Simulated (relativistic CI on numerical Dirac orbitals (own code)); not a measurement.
Forbidden lines of Cm22+

Computed by Dirac-Coulomb-Breit CI, orbitals from a KLI potential per configuration, QED by a radiative potential, unscaled Slater integrals (own radial code, finite nucleus).

CI space (outside the closed core [Kr] 4d10 4f14): 5s²5p⁶5d⁶, 5s²5p⁶5d⁵5f, 5s²5p⁵5d⁷, 5s²5p⁶5d⁵6s, 5s²5p⁶5d⁵5g, 5s5p⁶5d⁷, 5s²5p⁵5d⁶5f, 5s²5p⁶5d⁵6p, 5s²5p⁶5d⁴5f6s, 5s²5p⁶5d⁴6s6p, 5s²5p⁵5d⁶5g, 5s5p⁶5d⁶5f, 5s²5p⁶5d⁵7s, 5s²5p⁶5d⁵8s, 5s²5p⁶5d⁴6s², 5s²5p⁶5d³5f6s², 5s²5p⁶5d³5g6s², 5s²5p⁵5d⁴5f6s², 5p⁶5d⁸, 5p⁵5d⁹, 5p⁵5d⁸5f. Double excitations out of closed p, d and f shells are left out; levels of such configurations are missing from the list, as are those of other unlisted configurations, and high levels can miss mixing partners. These lack a partner that the ground configuration has and come out too high: 5s²5p⁵5d⁶5g.

| λ vac (nm) | Lower | Upper | Type | A (s⁻¹) | E lower (eV) | E upper (eV) |
| --- | --- | --- | --- | --- | --- | --- |
| 51.944 | 5s²5p⁶5d⁶ ³P1 [12] | 5s²5p⁶5d⁶ ¹S0 [31] | M1 | 3.39e+04 | 19.0944 | 42.9631 |
| 54.051 | 5s²5p⁶5d⁶ ⁵D3 [4] | 5s²5p⁶5d⁶ ³F4 [27] | M1 | 2.61e+03 | 11.2219 | 34.1601 |
| 55.441 | 5s²5p⁶5d⁶ ⁵D4 [5] | 5s²5p⁶5d⁶ ³F4 [27] | M1 | 4.72e+03 | 11.7970 | 34.1601 |
| 55.835 | 5s²5p⁶5d⁶ ⁵D3 [4] | 5s²5p⁶5d⁶ ³F2 [26] | M1 | 4.29e+03 | 11.2219 | 33.4274 |
| 62.221 | 5s²5p⁶5d⁶ ³F4 [1] | 5s²5p⁶5d⁶ ³F3 [15] | M1 | 4.26e+03 | 0.0000 | 19.9264 |
| 63.168 | 5s²5p⁶5d⁶ ³P1 [12] | 5s²5p⁶5d⁶ ¹D2 [28] | M1 | 6.97e+03 | 19.0944 | 38.7222 |
| 65.142 | 5s²5p⁶5d⁶ ⁵D3 [4] | 5s²5p⁶5d⁶ ³F2 [25] | M1 | 4.48e+03 | 11.2219 | 30.2548 |
| 68.912 | 5s²5p⁶5d⁶ ³P2 [2] | 5s²5p⁶5d⁶ ³F3 [15] | M1 | 3.49e+03 | 1.9347 | 19.9264 |
| 74.008 | 5s²5p⁶5d⁶ ⁵D1 [6] | 5s²5p⁶5d⁶ ³D1 [23] | M1 | 1.25e+04 | 12.5594 | 29.3121 |
| 74.059 | 5s²5p⁶5d⁶ ³H4 [18] | 5s²5p⁶5d⁶ ¹G4 [30] | M1 | 3.41e+04 | 26.0693 | 42.8107 |
| 76.554 | 5s²5p⁶5d⁶ ³G5 [7] | 5s²5p⁶5d⁶ ¹G4 [24] | M1 | 1.47e+04 | 13.8013 | 29.9969 |
| 78.028 | 5s²5p⁶5d⁶ ³F4 [1] | 5s²5p⁶5d⁶ ³G3 [10] | M1 | 8.09e+03 | 0.0000 | 15.8897 |
| 78.617 | 5s²5p⁶5d⁶ ³H5 [20] | 5s²5p⁶5d⁶ ¹G4 [30] | M1 | 2.04e+04 | 27.0401 | 42.8107 |
| 79.586 | 5s²5p⁶5d⁶ ⁵D3 [4] | 5s²5p⁶5d⁶ ⁵D3 [19] | M1 | 1.60e+04 | 11.2219 | 26.8004 |
| 81.983 | 5s²5p⁶5d⁶ ⁵D2 [16] | 5s²5p⁶5d⁶ ³P1 [29] | M1 | 7.32e+04 | 24.4668 | 39.5899 |
| 82.637 | 5s²5p⁶5d⁶ ⁵D4 [5] | 5s²5p⁶5d⁶ ⁵D3 [19] | M1 | 1.38e+04 | 11.7970 | 26.8004 |
| 83.705 | 5s²5p⁶5d⁶ ¹G4 [14] | 5s²5p⁶5d⁶ ³F4 [27] | M1 | 7.35e+03 | 19.3480 | 34.1601 |
| 84.391 | 5s²5p⁶5d⁶ ³F2 [9] | 5s²5p⁶5d⁶ ³F2 [25] | M1 | 1.17e+04 | 15.5631 | 30.2548 |
| 86.309 | 5s²5p⁶5d⁶ ³G3 [10] | 5s²5p⁶5d⁶ ³F2 [25] | M1 | 6.35e+03 | 15.8897 | 30.2548 |
| 86.503 | 5s²5p⁶5d⁶ ³P1 [12] | 5s²5p⁶5d⁶ ³F2 [26] | M1 | 6.94e+03 | 19.0944 | 33.4274 |
| 86.870 | 5s²5p⁶5d⁶ ⁵D4 [5] | 5s²5p⁶5d⁶ ³H4 [18] | M1 | 3.29e+04 | 11.7970 | 26.0693 |
| 87.106 | 5s²5p⁶5d⁶ ³F3 [15] | 5s²5p⁶5d⁶ ³F4 [27] | M1 | 1.02e+04 | 19.9264 | 34.1601 |
| 87.131 | 5s²5p⁶5d⁶ ³F3 [22] | 5s²5p⁶5d⁶ ¹G4 [30] | M1 | 1.01e+04 | 28.5810 | 42.8107 |
| 87.194 | 5s²5p⁶5d⁶ ³G5 [7] | 5s²5p⁶5d⁶ ¹I6 [21] | M1 | 4.40e+03 | 13.8013 | 28.0206 |
| 87.490 | 5s²5p⁶5d⁶ ⁵D0 [17] | 5s²5p⁶5d⁶ ³P1 [29] | M1 | 1.75e+04 | 25.4187 | 39.5899 |
| 87.559 | 5s²5p⁶5d⁶ ³D2 [13] | 5s²5p⁶5d⁶ ³F2 [26] | M1 | 1.39e+04 | 19.2674 | 33.4274 |
| 87.690 | 5s²5p⁶5d⁶ ³H6 [8] | 5s²5p⁶5d⁶ ¹I6 [21] | M1 | 1.02e+04 | 13.8817 | 28.0206 |
| 87.887 | 5s²5p⁶5d⁶ ³G3 [10] | 5s²5p⁶5d⁶ ¹G4 [24] | M1 | 3.87e+03 | 15.8897 | 29.9969 |
| 89.835 | 5s²5p⁶5d⁶ ³F4 [1] | 5s²5p⁶5d⁶ ³G5 [7] | M1 | 4.31e+03 | 0.0000 | 13.8013 |
| 90.975 | 5s²5p⁶5d⁶ ³P2 [2] | 5s²5p⁶5d⁶ ³F2 [9] | M1 | 1.35e+04 | 1.9347 | 15.5631 |
| 91.833 | 5s²5p⁶5d⁶ ³F3 [15] | 5s²5p⁶5d⁶ ³F2 [26] | M1 | 1.14e+04 | 19.9264 | 33.4274 |
| 93.609 | 5s²5p⁶5d⁶ ⁵D3 [4] | 5s²5p⁶5d⁶ ⁵D2 [16] | M1 | 3.73e+04 | 11.2219 | 24.4668 |
| 93.652 | 5s²5p⁶5d⁶ ³G5 [7] | 5s²5p⁶5d⁶ ³H5 [20] | M1 | 6.53e+03 | 13.8013 | 27.0401 |
| 94.225 | 5s²5p⁶5d⁶ ³H6 [8] | 5s²5p⁶5d⁶ ³H5 [20] | M1 | 1.27e+04 | 13.8817 | 27.0401 |
| 95.241 | 5s²5p⁶5d⁶ ³F2 [9] | 5s²5p⁶5d⁶ ³F3 [22] | M1 | 7.04e+03 | 15.5631 | 28.5810 |
| 96.416 | 5s²5p⁶5d⁶ ⁵D1 [6] | 5s²5p⁶5d⁶ ⁵D0 [17] | M1 | 5.38e+04 | 12.5594 | 25.4187 |
| 97.692 | 5s²5p⁶5d⁶ ³G3 [10] | 5s²5p⁶5d⁶ ³F3 [22] | M1 | 1.02e+04 | 15.8897 | 28.5810 |
| 98.847 | 5s²5p⁶5d⁶ ³P0 [3] | 5s²5p⁶5d⁶ ³P1 [12] | M1 | 8.03e+03 | 6.5514 | 19.0944 |
| 101.06 | 5s²5p⁶5d⁶ ³G5 [7] | 5s²5p⁶5d⁶ ³H4 [18] | M1 | 6.07e+03 | 13.8013 | 26.0693 |
| 104.12 | 5s²5p⁶5d⁶ ⁵D1 [6] | 5s²5p⁶5d⁶ ⁵D2 [16] | M1 | 1.03e+04 | 12.5594 | 24.4668 |
| 105.10 | 5s²5p⁶5d⁶ ³F4 [1] | 5s²5p⁶5d⁶ ⁵D4 [5] | M1 | 1.90e+04 | 0.0000 | 11.7970 |
| 110.33 | 5s²5p⁶5d⁶ ³F2 [9] | 5s²5p⁶5d⁶ ⁵D3 [19] | M1 | 4.36e+03 | 15.5631 | 26.8004 |
| 110.48 | 5s²5p⁶5d⁶ ³F4 [1] | 5s²5p⁶5d⁶ ⁵D3 [4] | M1 | 1.52e+04 | 0.0000 | 11.2219 |
| 116.69 | 5s²5p⁶5d⁶ ³P2 [2] | 5s²5p⁶5d⁶ ⁵D1 [6] | M1 | 2.02e+04 | 1.9347 | 12.5594 |
| 133.50 | 5s²5p⁶5d⁶ ³P2 [2] | 5s²5p⁶5d⁶ ⁵D3 [4] | M1 | 4.52e+03 | 1.9347 | 11.2219 |

Terms are leading LS components. Brackets give the number of a level in order of energy, since labels repeat. The list gives strong lines, with weight on those to low levels, among the lowest 400 of 10539 levels, so that lines to higher ones, which can be the strongest, are missing. Levels whose partners in the same complex of configurations lie outside the list can be far off, and so can their lines. Rates are taken at the computed energies, electric ones in the length gauge.

At this charge energies of transitions that change n are usually good to better than 1 %, and those within a shell (Δn = 0) to a few per cent. Terms inside the open d or f shell come out 10 to 20 % too wide with unscaled integrals.

LS names give the leading component of a level, which can be under half, so a name can repeat, a term be missing and a line seem to break the LS rules.

Timing: the run behind this needed 26 s (wall time) on one thread of Arm Neoverse N1. The host was shared, so the time is rough.
